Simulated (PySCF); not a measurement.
From one molecule to another.

First species: C5H10SSi.
Numbering: `[SH:1][C@:2]12[CH2:3][SiH2:4][C@H:5]([CH2:6]1)[CH2:7]2` (hydrogens: H8 on S1; H9, H10 on C3; H11, H12 on Si4; H13 on C5; H14, H15 on C6; H16, H17 on C7)

Structure used (GFN2-xTB), in Å, numbered top down from 1:
```
atom  x, y, z in Å
S1     2.395   -0.846   -0.858
C2     0.753   -0.258   -0.314
C3    -0.047   -1.280    0.484
Si4   -1.639   -0.254    0.779
C5    -0.768    1.127   -0.199
C6    -0.180    0.325   -1.376
C7     0.643    1.084    0.417
H8     2.870   -1.013    0.374
H9    -0.197   -2.189   -0.099
H10    0.481   -1.562    1.395
H11   -1.860    0.085    2.184
H12   -2.820   -0.786    0.106
H13   -1.219    2.094   -0.401
H14    0.351    0.954   -2.089
H15   -0.821   -0.375   -1.910
H16    0.744    1.068    1.502
H17    1.307    1.838   -0.004
```

Second species: C5H10SSi.
SMILES: `C1C[C@@H]2C[C@H]1[SiH2]S2`

Levels: PBE0/def2-SVPD for HOMO energy, LUMO energy, HOMO–LUMO gap and static isotropic polarisability; TDDFT PBE0/def2-SVPD for lowest singlet excitation; TDA PBE0/def2-SVPD for lowest triplet excitation (Tamm–Dancoff). Geometries: GFN2-xTB. All species are isolated and taken at one optimised geometry, non-relativistic unless stated; the electronic structure was computed with PySCF and density fitting.

Problem. Which has the higher LUMO energy?

Solution. The first: 0.19 eV against 0.07 eV, a difference of 0.12 eV.

Problem. Which has the higher T1 energy?

Solution. The first: 4.95 eV against 4.84 eV, a difference of 0.11 eV.

Problem. Which has the higher static isotropic polarisability?

Solution. The first: 101.0 au against 97.0 au, a difference of 4.0 au.

Problem. Which of the two has the higher HOMO energy, and by how much?

Solution. The second: -6.57 eV against -6.66 eV, a difference of 0.09 eV.

Problem. Which of the two has the higher HOMO–LUMO gap, and by how much?

Solution. The first: 6.85 eV against 6.64 eV, a difference of 0.21 eV.

Problem. Which of the two has the higher S1 energy, and by how much?

Solution. The first: 5.37 eV against 5.29 eV, a difference of 0.08 eV.

On the first: The vertical singlet–triplet gap S1 − T1 is 0.42 eV (TDDFT singlet less Tamm–Dancoff triplet; S1: HOMO→LUMO, weight 0.81; T1: HOMO→LUMO, weight 0.69). The polarisability is 14.97 Å³ as a volume (1 au = 0.148185 Å³), or 1.44 au for each of the 70 electrons.

On the second: The principal polarisabilities are 87.7, 98.1 and 105.1 au; their mean is the isotropic value. The vertical singlet–triplet gap S1 − T1 is 0.45 eV (TDDFT singlet less Tamm–Dancoff triplet; S1: HOMO→LUMO, weight 0.87; T1: HOMO→LUMO, weight 0.80).

One conformer stands for the species.

Time and hardware: of two timed runs behind this (TDDFT PBE0/def2-SVPD; inputs of 17 atoms), the shorter took 81 s of wall time and the longer 96 s, on one thread of Arm Neoverse N1. The hosts were shared, so the times are rough.
